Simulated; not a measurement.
Ionisation ladder of polonium, from Po I to Po VII. Each ion is in the ground configuration listed by NIST, and IE = E(next ion) - E(this ion). Method: non-relativistic Kohn-Sham, TPSS, spin-polarised, spherical densities, point nucleus; open shells are filled with parallel spins first (spin-orbit coupling, left out, can overturn this in heavy ions); meta-GGA in the generalised Kohn-Sham scheme; relativity is left out, which matters for an element this heavy; computed with a radial shooting solver on a logarithmic mesh with Libxc functionals.

| species | configuration | E (hartree) | IE, Delta-SCF (eV) | -e(HOMO) (eV) | HOMO | <r> HOMO (bohr) | IE, NIST (eV) | kind | error (eV) |
|---|---|---|---|---|---|---|---|---|---|
| Po I | [Hg] 6p4 | -20679.8896 | 8.257 | 5.076 | 6p down | 2.91 | 8.418 | exp. | -0.161 |
| Po II | [Hg] 6p3 | -20679.5861 | 17.732 | 13.864 | 6p up | 2.66 | 19 | semi-emp. | -1.568 |
| Po III | [Hg] 6p2 | -20678.9345 | 25.765 | 21.682 | 6p up | 2.53 | 27 | semi-emp. | -1.535 |
| Po IV | [Hg] 6p1 | -20677.9877 | 34.064 | 29.894 | 6p up | 2.43 | 36 | theory | -1.936 |
| Po V | [Hg] | -20676.7359 | 52.675 | 47.845 | 6s | 2.08 | 57 | theory | -4.325 |
| Po VI | [Xe] 4f14 5d10 6s1 | -20674.8001 | 63.932 | 58.904 | 6s up | 2.02 | 69 | theory | -5.168 |
| Po VII | [Xe] 4f14 5d10 | -20672.4506 | 112.15 | 103.03 | 5d | 1.12 | 108 | theory | +4.2 |

Reference values: NIST Atomic Spectra Database (exp. = measured, semi-emp. = semi-empirical, theory = theoretical value adopted there). Errors are taken from the NIST values before rounding. The ionisation energy per charge of the ion left behind rises most, in proportion, at Po VII ([Xe] 4f14 5d10), from 10.655 to 16.022 eV. Against the entries that are not theoretical the mean signed error is -5.2 % and the largest -8.1 %. Relativity is left out here, which matters for elements this heavy. Open shells are spherical and high-spin; term and fine-structure splittings are not resolved.

Cost: 8 timed runs behind this took 0.16 to 3.3 s of wall time each (median 0.2 s), on one thread (processor not recorded).
